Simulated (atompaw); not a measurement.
# Pseudopotential generation for antimony (Sb): PAW (atompaw), PBE, scalar-relativistic.

- Element: Sb (Z = 51)
- Generator: atompaw 4.2.0.5
- Type: PAW
- Functional: PBE
- Relativity: scalar-relativistic
- Frozen core: [Kr] 4d10
- Valence charge: 5
- Reference configuration: 5s2 5p3
- Partial waves: 5s (bound): rc 1.95 bohr; 5s channel at -0.6 Ry: rc 2.50 bohr; 5p (bound): rc 2.50 bohr; 5p channel at 2.25 Ry: rc 2.50 bohr
- Local potential: troulliermartins scheme with l = 2 at 1 Ry, radius 2.15 bohr
- Core correction: smooth core density matched at 2.05 bohr
- Augmentation charge: besselshape compensation charge, radius 2.05 bohr; PAW radius 2.50 bohr; waves and projectors: custom rrkj gramschmidtortho

Q: Is a potential produced?

A: No. atompaw 4.2.0.5 stopped with "atompaw: The overlap operator has at least one negative eigenvalue!": the overlap operator built from these waves and projectors is not positive definite.

Time and hardware: the atompaw run behind this lasted 2.5 s of wall time on one thread (processor not recorded).
